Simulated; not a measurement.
**Molecular dynamics of H2Rh12S**

input.yaml

```yaml
accuracy: low
crystal:
  lattice:
    - [5.374012, 0.0, 0.0]
    - [2.687006, 4.654031, 0.0]
    - [0.0, 0.0, 17.387862]
  atoms:
    - { symbol: Rh, position: [0.1666667, 0.1666667, 0.0575114] }
    - { symbol: Rh, position: [0.6666667, 0.1666667, 0.0575114] }
    - { symbol: Rh, position: [0.1666667, 0.6666667, 0.0575114] }
    - { symbol: Rh, position: [0.6666667, 0.6666667, 0.0575114] }
    - { symbol: Rh, position: [-0.1666667, 0.3333333, 0.1836874] }
    - { symbol: Rh, position: [0.3333333, 0.3333333, 0.1836874] }
    - { symbol: Rh, position: [-0.1666667, 0.8333333, 0.1836874] }
    - { symbol: Rh, position: [0.3333333, 0.8333333, 0.1836874] }
    - { symbol: Rh, position: [0.0, 0.0, 0.3098634] }
    - { symbol: Rh, position: [0.5, 0.0, 0.3098634] }
    - { symbol: Rh, position: [0.0, 0.5, 0.3098634] }
    - { symbol: Rh, position: [0.5, 0.5, 0.3098634] }
    - { symbol: S, position: [0.243348, -0.0020212, 0.5620701] }
    - { symbol: H, position: [0.0703098, 0.2798695, 0.5735724] }
    - { symbol: H, position: [0.0313202, -0.0600497, 0.5735724] }
basis:
  ecutwfc: 420.0
kpoints:
  mp_grid: { grid: [4, 4, 1] }
hamiltonian:
  xc: pbe
  dispersion: d3bj
scf:
  occupations: { method: fermi_dirac, width: 0.1 }
  lower_state_search: "off"
  max_iter: 67
md:
  timestep: 3.0
  n_steps: 200
  ensemble: nve
  initial_velocities: zero
  seed: 85886
  initial_site_velocities:
    - { site: 12, velocity: [0.00728, 0.0, -0.020001] }
    - { site: 13, velocity: [0.00728, 0.0, -0.020001] }
    - { site: 14, velocity: [0.00728, 0.0, -0.020001] }
  constraints: [{ sites: [0, 1, 2, 3] }]
```

Run as:

```bash
$ dft run input.yaml --threads 4 --pin off --max-ram 10240MiB --backend cpu --events-out ev --progress --plain --runs-dir out
```

It starts from an unrelaxed structure (largest force component 0.46 eV/Å).

Output, in part (step lines):

```
md step     0: t =     0.00 fs  T =   562.6 K  F+E_penalty+E_count = -77768.05253332 eV  E_kin = 0.800004 eV  conserved = -77767.25252900 eV  (10 SCF iters)
[... lines left out ...]
```

The steps, from the saved trajectory:

```json
{"time (fs)": "0", "T (K)": "563", "potential energy less start (eV)": "0.000", "conserved less start (meV/atom)": "0.00"}
{"time (fs)": "18", "T (K)": "606", "potential energy less start (eV)": "-0.062", "conserved less start (meV/atom)": "-0.06"}
{"time (fs)": "36", "T (K)": "669", "potential energy less start (eV)": "-0.154", "conserved less start (meV/atom)": "-0.16"}
{"time (fs)": "54", "T (K)": "757", "potential energy less start (eV)": "-0.279", "conserved less start (meV/atom)": "-0.16"}
{"time (fs)": "72", "T (K)": "912", "potential energy less start (eV)": "-0.498", "conserved less start (meV/atom)": "-0.11"}
{"time (fs)": "90", "T (K)": "1112", "potential energy less start (eV)": "-0.785", "conserved less start (meV/atom)": "-0.23"}
{"time (fs)": "108", "T (K)": "772", "potential energy less start (eV)": "-0.310", "conserved less start (meV/atom)": "-0.84"}
{"time (fs)": "126", "T (K)": "1092", "potential energy less start (eV)": "-0.834", "conserved less start (meV/atom)": "-5.44"}
{"time (fs)": "144", "T (K)": "880", "potential energy less start (eV)": "-0.462", "conserved less start (meV/atom)": "-0.72"}
{"time (fs)": "162", "T (K)": "613", "potential energy less start (eV)": "-0.088", "conserved less start (meV/atom)": "-1.10"}
{"time (fs)": "180", "T (K)": "440", "potential energy less start (eV)": "0.153", "conserved less start (meV/atom)": "-1.41"}
{"time (fs)": "198", "T (K)": "938", "potential energy less start (eV)": "-0.566", "conserved less start (meV/atom)": "-2.13"}
{"time (fs)": "216", "T (K)": "1063", "potential energy less start (eV)": "-0.713", "conserved less start (meV/atom)": "-0.03"}
{"time (fs)": "234", "T (K)": "804", "potential energy less start (eV)": "-0.219", "conserved less start (meV/atom)": "8.22"}
{"time (fs)": "252", "T (K)": "1311", "potential energy less start (eV)": "-0.795", "conserved less start (meV/atom)": "17.92"}
{"time (fs)": "270", "T (K)": "1288", "potential energy less start (eV)": "-0.763", "conserved less start (meV/atom)": "17.93"}
{"time (fs)": "288", "T (K)": "1292", "potential energy less start (eV)": "-0.768", "conserved less start (meV/atom)": "17.91"}
{"time (fs)": "306", "T (K)": "1173", "potential energy less start (eV)": "-0.601", "conserved less start (meV/atom)": "17.78"}
{"time (fs)": "324", "T (K)": "718", "potential energy less start (eV)": "-0.018", "conserved less start (meV/atom)": "13.53"}
{"time (fs)": "342", "T (K)": "708", "potential energy less start (eV)": "-0.013", "conserved less start (meV/atom)": "12.94"}
{"time (fs)": "360", "T (K)": "700", "potential energy less start (eV)": "0.001", "conserved less start (meV/atom)": "13.02"}
{"time (fs)": "378", "T (K)": "724", "potential energy less start (eV)": "-0.032", "conserved less start (meV/atom)": "13.12"}
{"time (fs)": "396", "T (K)": "713", "potential energy less start (eV)": "0.061", "conserved less start (meV/atom)": "18.30"}
{"time (fs)": "414", "T (K)": "520", "potential energy less start (eV)": "0.443", "conserved less start (meV/atom)": "25.46"}
{"time (fs)": "432", "T (K)": "770", "potential energy less start (eV)": "-0.129", "conserved less start (meV/atom)": "11.07"}
{"time (fs)": "450", "T (K)": "1258", "potential energy less start (eV)": "-0.803", "conserved less start (meV/atom)": "12.37"}
{"time (fs)": "468", "T (K)": "1240", "potential energy less start (eV)": "-0.799", "conserved less start (meV/atom)": "10.96"}
{"time (fs)": "486", "T (K)": "1393", "potential energy less start (eV)": "-0.991", "conserved less start (meV/atom)": "12.63"}
{"time (fs)": "504", "T (K)": "831", "potential energy less start (eV)": "-0.132", "conserved less start (meV/atom)": "16.59"}
{"time (fs)": "522", "T (K)": "1597", "potential energy less start (eV)": "-0.939", "conserved less start (meV/atom)": "35.42"}
{"time (fs)": "540", "T (K)": "1348", "potential energy less start (eV)": "-0.622", "conserved less start (meV/atom)": "32.98"}
{"time (fs)": "558", "T (K)": "1071", "potential energy less start (eV)": "-0.126", "conserved less start (meV/atom)": "39.82"}
{"time (fs)": "576", "T (K)": "1113", "potential energy less start (eV)": "0.456", "conserved less start (meV/atom)": "82.60"}
{"time (fs)": "594", "T (K)": "2498770", "potential energy less start (eV)": "10.192", "conserved less start (meV/atom)": "237486.20"}
```

The run went to its last step. The conserved energy changed by up to 240000 meV per atom, so the integration failed: the time step of 3 fs is too long for the fastest motions that this run met, and the later frames carry no physical meaning.

Mean squared displacements from the first frame to the last: Rh 0.03 Å², S 14.56 Å², H 5035.59 Å².

Last frame:

```xyz
15
Lattice="5.3740 0.0000 0.0000 2.6870 4.6540 0.0000 0.0000 0.0000 17.3879" Properties=species:S:1:pos:R:3
Rh 1.343 0.776 1.000
Rh 4.030 0.776 1.000
Rh 2.687 3.103 1.000
Rh 5.374 3.103 1.000
Rh -0.096 1.556 3.084
Rh 2.565 1.686 3.168
Rh 1.297 3.857 3.122
Rh 3.886 3.905 3.159
Rh -0.257 -0.030 5.208
Rh 2.635 0.006 5.403
Rh 1.495 2.160 5.606
Rh 3.963 2.362 5.242
S -1.332 -0.250 7.023
H -19.957 4.802 -76.007
H -9.893 7.627 55.374
```

The run took 15 min on 4 threads of AMD EPYC 9R45 96-Core Processor (Zen 5), on a shared host, peak memory 1.8 GiB.
